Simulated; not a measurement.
Coupled-cluster diagnostics for GaH2(NMe2) (C₂H₈GaN).

Geometry of the singlet (B3LYP-D4/def2-SVP):

```xyz
12

C    -0.517    1.311   -0.028
C     1.401   -0.161    0.015
Ga   -1.161   -1.511    0.016
N    -0.044   -0.058    0.001
H    -0.463   -2.912    0.049
H    -2.694   -1.195   -0.006
H    -0.167    1.885    0.855
H    -1.617    1.348   -0.037
H    -0.153    1.853   -0.925
H     1.720   -1.215    0.038
H     1.856    0.311   -0.880
H     1.840    0.344    0.900
```

Correlated methods freeze 12 core orbitals; core or outer-core shells of Ga are correlated, in sets that lack core-valence functions. Another isomer (singlet) lies 1.27 eV lower at PBE0-D4/def2-TZVP; other spin states weren't run for this one.

Question: Estimate the CCSD(T) correlation energy, the shares of MP2 and (T), T1 and the reference's ⟨S²⟩ for: charge 0, singlet, own geometry in def2-SVP; and the rough time on 2 threads of Arm Neoverse V1 on a shared host.

Answer: 
```csv
state,basis,correlation (eV),MP2 share (%),(T) share (%),T1,⟨S²⟩ (pure),wall time
"charge 0, singlet, own geometry",def2-SVP,-20.279,91.8,3.0,0.015,0.00 (0.00),14 s
```
Customary marks for T1 are 0.02 (closed shells), 0.045 (open shells) and about 0.05 (3d metals). T1 stays under 0.02 throughout.
